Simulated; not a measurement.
Species: Pa V. Configuration: [Hg] 5f1.5 6p5.5 (fractional occupations, a model configuration). Method: scalar-relativistic Kohn-Sham, PBE, spin-polarised, spherical densities, finite nucleus; open shells are filled with parallel spins first (spin-orbit coupling, left out, can overturn this in heavy ions); Fermi nuclear charge, rms radius 5.6995 fm; computed with a radial shooting solver on a logarithmic mesh with Libxc functionals.

Local quantities along the radius. ELF = 1/(1 + alpha^2) is the electron localisation function; alpha = (tau - tau_W)/tau_unif compares the Pauli kinetic energy density with that of the uniform gas (summed over spins); s = |grad rho|/(2 (3 pi^2)^(1/3) rho^(4/3)) is the reduced gradient; 4 pi r^2 rho is in e/bohr. tau is taken from the large components.

r (bohr)	ELF	alpha	s	4 pi r^2 rho
0.001011	1.000	0.02130	0.9265	21.13
0.001178	0.999	0.02282	0.8639	25.75
0.001371	0.999	0.02468	0.8104	31.21
0.001583	0.999	0.02686	0.7675	37.23
0.001843	0.999	0.02972	0.7298	44.55
0.002146	0.999	0.03336	0.6995	52.89
0.002498	0.999	0.03804	0.6760	62.20
0.002908	0.998	0.04417	0.6591	72.36
0.003385	0.997	0.05235	0.6487	83.14
0.003941	0.996	0.06349	0.6445	94.16
0.004588	0.994	0.07904	0.6466	104.9
0.005341	0.990	0.1013	0.6549	114.7
0.006218	0.982	0.1339	0.6691	122.8
0.007239	0.968	0.1831	0.6886	128.4
0.008427	0.937	0.2586	0.7113	130.9
0.009732	0.880	0.3684	0.7320	130.3
0.01133	0.772	0.5436	0.7448	126.8
0.01319	0.613	0.7941	0.7342	121.7
0.01535	0.454	1.097	0.6825	117.0
0.01788	0.355	1.348	0.5808	115.2
0.02081	0.339	1.396	0.4502	118.8
0.02423	0.406	1.210	0.3392	129.0
0.0282	0.533	0.9361	0.2851	144.7
0.03283	0.660	0.7177	0.2895	161.9
0.03822	0.733	0.6032	0.3333	174.8
0.0445	0.737	0.5980	0.3961	178.0
0.0518	0.659	0.7190	0.4551	169.8
0.06031	0.506	0.9883	0.4733	154.8
0.06965	0.377	1.286	0.4123	143.1
0.08108	0.362	1.328	0.2854	142.1
0.09439	0.483	1.035	0.2061	153.8
0.1099	0.639	0.7514	0.2283	168.0
0.1279	0.707	0.6439	0.3164	169.2
0.1489	0.642	0.7468	0.4208	150.6
0.1734	0.440	1.129	0.4625	122.4
0.2018	0.303	1.516	0.3356	104.6
0.235	0.398	1.229	0.1708	107.4
0.2735	0.613	0.7947	0.1733	119.6
0.3184	0.715	0.6316	0.2826	120.2
0.3707	0.675	0.6931	0.4243	100.7
0.4316	0.501	0.9986	0.5415	71.83
0.4984	0.331	1.421	0.5215	50.75
0.5802	0.359	1.335	0.3670	40.86
0.6755	0.559	0.8874	0.3245	37.57
0.7864	0.653	0.7283	0.4172	32.93
0.9155	0.575	0.8605	0.5412	25.34
1.066	0.424	1.166	0.6073	17.91
1.241	0.371	1.302	0.5743	12.98
1.444	0.474	1.053	0.5520	10.07
1.681	0.621	0.7806	0.6568	7.686
1.958	0.670	0.7016	0.9082	5.156
2.279	0.587	0.8382	1.343	2.839
2.653	0.371	1.301	2.088	1.240
3.064	0.143	2.452	3.357	0.4474
3.567	0.027	6.044	6.028	0.1155
4.152	0.003	19.46	11.96	0.02149
4.834	0.000	83.50	26.41	0.002779
5.628	0.000	471.4	65.24	0.0002442

On this mesh the ELF has minima near r = 0.021, 0.081, 0.20, 0.50, 1.2 bohr, which separate the shells, and maxima near 0.044 (0.74), 0.13 (0.71), 0.32 (0.71), 0.79 (0.65), 2.0 (0.67).

Self-consistent cycle (total energy in hartree, residual of the potential): 1: -27155.29841, 3e+01; 2: -27181.61383, 1e+01; 3: -27188.08073, 1e+00; 4: -27187.73016, 8e-01; 5: -27187.78007, 1e-01; 6: -27187.78983, 3e-02; 7: -27187.79015, 7e-03; 8: -27187.79012, 7e-04; 9: -27187.79013, 1e-05; 10: -27187.79013, 6e-06; 11: -27187.79013, 5e-06; 12: -27187.79013, 2e-07; 13: -27187.79013, 2e-08; 14: -27187.79013, 6e-09.

Time and hardware: the run behind this took 0.33 s on one thread of Arm Neoverse V2. The host was shared, so the time is rough.
